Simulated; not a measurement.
Geometry optimisation, RKS PBE/def2-SVP.

The input (input.yaml):

```yaml
crystal:
  periodic: [false, false, false]
  atoms:
    - { symbol: Ge, position_ang: [0.0, 0.0, 0.0] }
    - { symbol: H, position_ang: [0.9237, 0.0, 1.4863] }
    - { symbol: O, position_ang: [1.9022, 0.0, 0.5126] }
    - { symbol: H, position_ang: [2.2186, -0.9521, 0.3959] }
    - { symbol: O, position_ang: [-0.8337, 1.4443, -0.5894] }
    - { symbol: H, position_ang: [-1.7915, 1.2136, -0.8118] }
    - { symbol: O, position_ang: [-0.8337, -1.4443, -0.5894] }
    - { symbol: H, position_ang: [-1.2883, -1.91, 0.183] }
basis:
  gaussian: { orbitals: def2-SVP }
hamiltonian:
  xc: pbe
relax:
  f_tol: 0.15
  max_steps: 25
  restrain:
    - { distance: [1, 2], at: 1.01, k: 30.0 }
    - { distance: [0, 1], at: 2.75, k: 30.0 }
    - { distance: [0, 2], at: 2.97, k: 30.0 }
```

Run as:

```bash
$ dft run input.yaml --threads 2 --pin off --max-ram 3072MiB --backend cpu --events-out ev --progress --plain --runs-dir out
```

**Question.** Where does it end, and by what steps?

**Answer.** It did not converge within its limit. The restraints hold the end off the free minimum; the threshold counts their pulls, which the force column leaves out. Restrained pairs: H2–O3 (1.38 → 0.99 Å), Ge1–H2 (1.75 → 2.76 Å), Ge1–O3 (1.97 → 2.96 Å). After 24 steps the energy has fallen by 3.008 eV (the restraints' own energy left out); Ge1 moved furthest, 1.33 Å.

```json
{"step": "0", "energy less start (eV)": "0.0000", "largest force component (eV/Å)": "4.008", "accepted": "yes"}
{"step": "1", "energy less start (eV)": "0.4564", "largest force component (eV/Å)": "5.351", "accepted": "yes"}
{"step": "2", "energy less start (eV)": "0.5540", "largest force component (eV/Å)": "5.652", "accepted": "yes"}
{"step": "3", "energy less start (eV)": "-0.4589", "largest force component (eV/Å)": "4.360", "accepted": "yes"}
{"step": "4", "energy less start (eV)": "-1.5760", "largest force component (eV/Å)": "1.685", "accepted": "yes"}
{"step": "5", "energy less start (eV)": "-2.1072", "largest force component (eV/Å)": "1.791", "accepted": "yes"}
{"step": "6", "energy less start (eV)": "-2.4447", "largest force component (eV/Å)": "2.173", "accepted": "yes"}
{"step": "7", "energy less start (eV)": "-2.7121", "largest force component (eV/Å)": "0.781", "accepted": "yes"}
{"step": "8", "energy less start (eV)": "-2.8077", "largest force component (eV/Å)": "0.509", "accepted": "yes"}
{"step": "9", "energy less start (eV)": "-2.8404", "largest force component (eV/Å)": "0.553", "accepted": "yes"}
{"step": "10", "energy less start (eV)": "-2.8604", "largest force component (eV/Å)": "0.893", "accepted": "yes"}
{"step": "11", "energy less start (eV)": "-2.8841", "largest force component (eV/Å)": "0.919", "accepted": "yes"}
{"step": "12", "energy less start (eV)": "-2.8984", "largest force component (eV/Å)": "0.596", "accepted": "yes"}
{"step": "13", "energy less start (eV)": "-2.9065", "largest force component (eV/Å)": "0.568", "accepted": "yes"}
{"step": "14", "energy less start (eV)": "-2.9120", "largest force component (eV/Å)": "0.527", "accepted": "yes"}
{"step": "15", "energy less start (eV)": "-2.8931", "largest force component (eV/Å)": "1.108", "accepted": "no"}
{"step": "16", "energy less start (eV)": "-2.9021", "largest force component (eV/Å)": "0.607", "accepted": "no"}
{"step": "17", "energy less start (eV)": "-2.9132", "largest force component (eV/Å)": "0.574", "accepted": "yes"}
{"step": "18", "energy less start (eV)": "-2.9117", "largest force component (eV/Å)": "0.750", "accepted": "yes"}
{"step": "19", "energy less start (eV)": "-2.9238", "largest force component (eV/Å)": "0.623", "accepted": "yes"}
{"step": "20", "energy less start (eV)": "-2.9419", "largest force component (eV/Å)": "0.536", "accepted": "yes"}
{"step": "21", "energy less start (eV)": "-2.9516", "largest force component (eV/Å)": "1.020", "accepted": "yes"}
{"step": "22", "energy less start (eV)": "-2.9815", "largest force component (eV/Å)": "1.050", "accepted": "yes"}
{"step": "23", "energy less start (eV)": "-3.0039", "largest force component (eV/Å)": "0.647", "accepted": "yes"}
{"step": "24", "energy less start (eV)": "-3.0080", "largest force component (eV/Å)": "0.670", "accepted": "yes"}
```

```xyz
8
Properties=species:S:1:pos:R:3
Ge -1.031 0.274 0.788
H 1.547 -0.454 1.445
O 1.895 -0.099 0.588
H 1.334 -0.617 -0.038
O -1.187 1.436 -0.567
H -1.036 0.978 -1.420
O -0.598 -1.157 -0.341
H -0.626 -2.010 0.133
```

Time of the run: 16 s on 2 threads of Intel(R) Xeon(R) 6975P-C (Granite Rapids), on a shared host, peak memory 0.14 GiB.
